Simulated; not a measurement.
Reactions of CH4BrGaO (`O[CH2][GaH][Br]`).

Program: an electronic-structure code. Geometries: PBE0-D4/def2-TZVP. ΔE: electronic, gas phase. CBS: MP2 limit from def2 TZ/QZ plus the TZ coupled-cluster correction, frozen cores. This one scheme is used for every species. def2 core potentials past Kr. For Br, Ga, In outer-core shells are correlated without core-valence functions, which leaves a few kJ/mol of doubt a bond. Scalar relativity is left out up to krypton. Each species was taken in one conformer, which may not be the lowest. Close contacts that the SMILES don't draw, and that count in the energies: Ga···F 2.17 Å in `FC([SiH3])[O][GaH][Br]`.

```json
{"reaction": "`O[CH2][GaH][Br]` + `[CH3][In]([CH3])[F]` → `[CH3][GaH][CH2]O` + `[CH3][In]([F])[Br]`", "MP2/CBS(def2) (eV)": "0.11", "CCSD(T)/CBS(def2) (eV)": "0.09"}
{"reaction": "`O[CH2][GaH][Br]` + `CN(C)B(N)N` → `C[N](C)[GaH][Br]` + `NB(N)CO`", "MP2/CBS(def2) (eV)": "-0.05", "CCSD(T)/CBS(def2) (eV)": "-0.04"}
{"reaction": "`O[CH2][GaH][Br]` + NH₃ → `[NH2][GaH][Br]` + CH₃OH", "MP2/CBS(def2) (eV)": "-0.73", "CCSD(T)/CBS(def2) (eV)": "-0.71"}
{"reaction": "`O[CH2][GaH][Br]` + `OC(F)[SiH3]` → `FC([SiH3])[O][GaH][Br]` + CH₃OH", "MP2/CBS(def2) (eV)": "-0.90", "CCSD(T)/CBS(def2) (eV)": "-0.89"}
```

Largest T1 diagnostic: 0.014, for `[CH3][In]([CH3])[F]`.

Wall-clock times of runs on species here: PBE0-D4/def2-TZVP vibrational analysis (11 runs), 7.5 s to 5.5 min each. They ran on 2 to 4 threads of various AMD EPYC and Arm Neoverse processors (where recorded), plus one NVIDIA H100 GPU for one of the runs. Some shared hosts and GPUs; development build.
